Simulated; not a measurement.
## Appearance energy of a fragment ion: GeH2(CF3)F → [CF3]+ + GeH2F + e⁻

Species: GeH2(CF3)F, singlet; [CF3]+ `F[C+](F)F`, singlet; GeH2F `[F][GeH2]`, doublet. 

Shapes, held fixed at every level: PBE0-D4/def2-TZVP. Programs: an electronic-structure code. Electronic energies: no zero-point or thermal term.

(1) Estimate ΔE of this reaction.

## Answers

(1) The highest level, CCSD(T)/def2-TZVPP, gives ΔE = +12.27 eV; the levels span +11.03 to +12.49. The column of differences is taken from that level and isn't an error. No measured value is set beside it here. Open shells run unrestricted unless RO is named. Relativity is left out for Ge unless named. Correlated rows may include outer-core shells of Ge, which these sets cover unevenly. The onset seen in experiment also holds zero-point changes and kinetic shifts.

```tsv
level	kind	ΔE (eV)	less CCSD(T)/def2-TZVPP
HF/def2-SVP	Hartree–Fock	+11.28	-0.99
HF/def2-TZVPP	Hartree–Fock	+11.03	-1.24
SPW92/def2-TZVPP	LDA	+12.49	+0.22
r2SCAN-D4/def2-TZVPP	meta-GGA	+12.15	-0.12
BHLYP-D4/def2-TZVPP	global hybrid	+12.31	+0.04
r2SCAN0-D4/def2-TZVPP	global hybrid	+12.24	-0.03
wB97X-V/def2-TZVPP	range-separated hybrid	+12.37	+0.10
CCSD(T)/def2-TZVPP	coupled cluster or CI	+12.27	0.00
```

Run times: 24 timed runs behind this (inputs of 4 to 8 atoms) took 0.65 s to 4.4 min of wall time each (median 3.6 s), on 2 to 4 threads of Arm Neoverse V1 (where recorded). Some hosts were shared, so the times are rough. The program was a development build.
